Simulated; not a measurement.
A set of 12 reactions (ligand exchange), with CCSD(T)/CBS values in kJ/mol:

```
                                                                                                           reaction      ΔE
`[GeH3][SiH2][SiH2][SiH2][GeH2][GeH3]` + `CCN[SiH2]Cl` → `CC[N]([GeH3])[SiH2]Cl` + `[GeH3][SiH2][SiH2][SiH2][GeH3]`    31.1
                                            `O[SiH](S)[SiH2][SiH3]` + `OB(S)S` → `[SiH3]OB(S)S` + `O[SiH]([SiH3])S`   -80.4
                                            `[CH3][Zn][N]([SiH3])[SiH3]` + NH₃ → `[CH3][Zn][NH2]` + `[SiH3]N[SiH3]`    36.1
                                              `CS[SiH3]` + `[OH][Ga]([OH])[Br]` → `[OH][Ga]([Br])[O][SiH3]` + CH₃SH   -43.3
                                                     `FC(F)(F)OBCl` + `[SiH3][SeH]` → `[SiH3][Se]BCl` + `OC(F)(F)F`    40.7
                                            `[SiH3][Ga]1[O][SiH2][S]1` + CH₃SH → `CS[SiH3]` + `[O]1[SiH2][S][GaH]1`   -22.7
                                        `CO[SiH2]S[SiH2]O` + `[SiH3][SiH2]S` → `O[SiH2]S[SiH2][SiH3]` + `CO[SiH2]S`    13.9
                                                            `CCC[SiH2]Cl` + `CNC(C)C` → `CC(C)N(C)[SiH2]Cl` + `CCC`   -66.5
                                                                                `C[Si]SC` + HBr → `C[Si]Br` + CH₃SH   -13.6
                                                   `C[SiH2][SiH](O)O` + `OB[SiH3]` → `C[SiH2]OB[SiH3]` + `O[SiH2]O`  -106.5
                                                `[OH][GeH2][SiH3]` + `C[SiH2]BO` → `C[SiH2]BO[SiH3]` + `[OH][GeH3]`   -66.3
                                                               `FCO[SiH2][SiH3]` + CH₃SH → `CS[SiH2][SiH3]` + `OCF`    16.1
```

Calculated with an electronic-structure code (gas phase, PBE0-D4/def2-TZVP geometries, no zero-point term in ΔE). CCSD(T)/CBS adds triple-zeta CCSD(T) − MP2 to the extrapolated MP2 energy (def2 sets, frozen cores). This one scheme is used for every species. Functionals use def2-TZVPP. B3LYP here is the variant with VWN-RPA as its local correlation; programs differ in this. For Br, Ga, Ge, Se outer-core shells are correlated without core-valence functions, which leaves a few kJ/mol of doubt a bond. Scalar relativity is left out up to krypton. One conformer a species, not always the lowest.

(1) Give the mean, mean absolute and largest difference (level minus CCSD(T)/CBS, kJ/mol) for: PBE-D4, r2SCAN-D4, B3LYP-D4, B2PLYP, PBE, r2SCAN, PBE0, B3LYP, CCSD/def2-TZVPP, HF/def2-QZVPP, MP2/def2-QZVPP, SCS-MP2/def2-QZVPP, MP2/CBS(def2), CCSD/CBS(def2). (Best estimate.)

The largest T1 diagnostic in the set is 0.015, for `[SiH3][Ga]1[O][SiH2][S]1` (customary mark 0.02).

CCSD(T)/CBS is a level of theory with its own doubt, and the functionals carry their triple-zeta basis error, so these figures describe this set and don't rank the functionals.

Results:

(1) The program gave:
```json
{"level": "PBE-D4", "mean": "8.5", "mean absolute": "12.2", "largest": "27.0"}
{"level": "r2SCAN-D4", "mean": "3.1", "mean absolute": "4.1", "largest": "8.4"}
{"level": "B3LYP-D4", "mean": "0.9", "mean absolute": "2.6", "largest": "6.3"}
{"level": "B2PLYP", "mean": "-1.2", "mean absolute": "3.3", "largest": "-6.9"}
{"level": "PBE", "mean": "8.3", "mean absolute": "12.7", "largest": "26.2"}
{"level": "r2SCAN", "mean": "3.0", "mean absolute": "4.3", "largest": "8.2"}
{"level": "PBE0", "mean": "5.5", "mean absolute": "8.6", "largest": "18.1"}
{"level": "B3LYP", "mean": "0.6", "mean absolute": "4.8", "largest": "-12.9"}
{"level": "CCSD/def2-TZVPP", "mean": "-1.0", "mean absolute": "3.1", "largest": "-7.7"}
{"level": "HF/def2-QZVPP", "mean": "-9.3", "mean absolute": "17.0", "largest": "-29.1"}
{"level": "MP2/def2-QZVPP", "mean": "-3.4", "mean absolute": "4.1", "largest": "-8.2"}
{"level": "SCS-MP2/def2-QZVPP", "mean": "-4.8", "mean absolute": "5.6", "largest": "-12.4"}
{"level": "MP2/CBS(def2)", "mean": "-3.2", "mean absolute": "4.1", "largest": "-7.8"}
{"level": "CCSD/CBS(def2)", "mean": "-1.1", "mean absolute": "2.5", "largest": "-4.7"}
```

Wall-clock times of runs on species here (2 to 20 atoms): PBE-D4/def2-TZVPP single point (44 runs), 0.4 to 6 s each on 2 to 4 threads, plus one NVIDIA H100 GPU for 8 of the runs; B3LYP-D4/def2-TZVPP single point (44 runs), 0.5 to 11 s each on 2 to 4 threads, plus one NVIDIA H100 GPU for 8 of the runs; r2SCAN-D4/def2-TZVPP single point (44 runs), 0.65 to 9 s each on 2 to 4 threads, plus one NVIDIA H100 GPU for 8 of the runs; MP2/def2-QZVPP single point (34 runs), 2.5 to 38 s each on 2 to 4 threads, plus one NVIDIA H100 GPU for 10 of the runs; CCSD(T)/def2-TZVPP single point (42 runs), 0.89 s to 16 min each on 2 to 4 threads, plus one NVIDIA H100 GPU for 14 of the runs; PBE0-D4/def2-TZVP vibrational analysis (29 runs), 3.5 s to 3.5 min each on 2 to 4 threads, plus one NVIDIA H100 GPU for 5 of the runs. They ran on various AMD EPYC, Arm Neoverse and Intel Xeon processors (where recorded). Some hosts and some GPUs were shared, and the program was a development build.
